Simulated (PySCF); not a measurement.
Bonds: Ti1-C2 2.026 Å, Ti1-C6 2.023 Å, Ti1-Cl10 2.190 Å, Ti1-Cl11 2.185 Å. C2 carries H3, H4, H5; C6 carries H7, H8, H9.

- GIAO B3LYP/pcSseg-1 (pcSseg-2 on Ti) shieldings
- structure optimised with PBE0-D3(BJ)/def2-SVP
- code: PySCF
- averaged over atoms made equivalent by symmetry, fast rotation or ring inversion, non-relativistic, one conformer, gas phase

Chemical shifts δ = σref − σ; TMS for 13C and 1H; 49Ti vs TiCl4; 35Cl vs HCl, all at this level.

| atoms | nucleus | count | δ (ppm) |
| --- | --- | --- | --- |
| C2/C6 | 13C | 2 | 86.3 |
| Cl10/Cl11 | 35Cl | 2 | 721 |
| H3/H4/H5/H7/H8/H9 | 1H | 6 | ? |
| Ti1 | 49Ti | 1 | ? |

Task: Complete the table.

Result: 
- H3/H4/H5/H7/H8/H9: 2.58 ppm, hydrogen on a carbon bonded to Ti
- Ti1: 830 ppm, Ti bonded to 2 C, 2 Cl

Shifts are as computed, not scaled to solution data. Of 1309 compounds with measured shifts, 239 miss one by over three times the rms of a fit or turn the order of signals round; such compounds aren't used in these exercises.

Timing: the B3LYP/pcSseg-1 Ti:pcSseg-2 NMR shielding run behind this (11 atoms in its input) took 38 s on one thread of Arm Neoverse N1, with a peak memory of 1 GiB. The host was shared with other jobs.
